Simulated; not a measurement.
Reactions of `N#[C][GeH2][SH]`.

Program: an electronic-structure code. Geometries: PBE0-D4/def2-TZVP. ΔE: electronic, gas phase. CCSD(T)/CBS adds triple-zeta CCSD(T) − MP2 to the extrapolated MP2 energy (def2 sets, frozen cores). This one scheme is used for every species. Double bonds are as drawn, so ΔE can hold a change between cis and trans. Functionals use def2-TZVPP. For Ge outer-core shells are correlated without core-valence functions, which leaves a few kJ/mol of doubt a bond. Scalar relativity is left out up to krypton. One conformer a species, not always the lowest.

```csv
reaction,CCSD(T)/CBS(def2) (kJ/mol)
`N#[C][GeH2][SH]` + `O[SiH3]` → `[SiH3][O][GeH2][SH]` + `C#N`,-28
`N#[C][GeH2][SH]` + `C=N[SiH2]C` → `C[SiH2][GeH2][SH]` + `C=NC#N`,86
`N#[C][GeH2][SH]` + `C/N=C/O` → `C/N=C(/O)C#N` + `[SH][GeH3]`,51
`N#[C][GeH2][SH]` + `[AlH3]` → `N#[C][AlH2]` + `[SH][GeH3]`,-54
`N#[C][GeH2][SH]` + `CO[SiH2]O[SiH3]` → `[SiH3][O][GeH2][SH]` + `CO[SiH2]C#N`,?
```

Question: Fill in the missing values. (Best estimate.)

Answer: The calculation gave: `N#[C][GeH2][SH]` + `CO[SiH2]O[SiH3]` → `[SiH3][O][GeH2][SH]` + `CO[SiH2]C#N`: +56.4 kJ/mol.

Largest T1 diagnostic: 0.016, for `C=NC#N`.

Wall-clock times of runs on species here (3 to 13 atoms): PBE0-D4/def2-TZVPP single point (14 runs), 0.3 to 5.5 s each; PBE0-D4/def2-TZVP vibrational analysis (11 runs), 3.6 s to 3.3 min each. They ran on 2 to 4 threads of various Arm Neoverse and Intel Xeon processors (where recorded). Some hosts were shared with other jobs. The program was a development build.
